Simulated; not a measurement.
Task: These are the eigenvalues of the occupied orbitals of an atom or ion with whole-number occupations (Ry). Method: Dirac Kohn-Sham, AM05, spin-unpolarised, spherical densities, point nucleus; computed with a radial shooting solver on a logarithmic mesh with Libxc functionals.

| orbital | eigenvalue |
|---|---|
| 1s1/2 | -7435.668 |
| 2s1/2 | -1360.636 |
| 2p1/2 | -1309.587 |
| 2p3/2 | -1095.943 |
| 3s1/2 | -337.0541 |
| 3p1/2 | -313.9340 |
| 3p3/2 | -265.4602 |
| 3d3/2 | -228.1449 |
| 3d5/2 | -218.0404 |
| 4s1/2 | -83.00179 |
| 4p1/2 | -72.79039 |
| 4p3/2 | -60.51008 |
| 4d3/2 | -44.04451 |
| 4d5/2 | -41.75988 |
| 4f5/2 | -20.21167 |
| 4f7/2 | -19.65123 |
| 5s1/2 | -18.24190 |
| 5p1/2 | -14.48705 |
| 5p3/2 | -11.83835 |
| 5d3/2 | -6.42798 |
| 5d5/2 | -6.05899 |
| 6s1/2 | -3.98134 |
| 6p1/2 | -2.98279 |
| 6p3/2 | -2.57574 |

Which element is it, and in what charge state? The configuration may be excited. Open shells, if any, fill j = l - 1/2 first.

Result: Z = 87, francium, charge +3: Fr3+ in [Hg] 6p4. The list shows which subshells hold electrons but not how many an open one holds; the 1s level, -3717.8 hartree, gives Z - s = 86.2 by -(Z - s)^2/2, which with screening and relativity narrows Z to a few neighbours, and the depths of the outer levels then fix element, charge and occupations together.

Timing: the calculation behind this needed 0.24 s of wall time on one thread (processor not recorded).
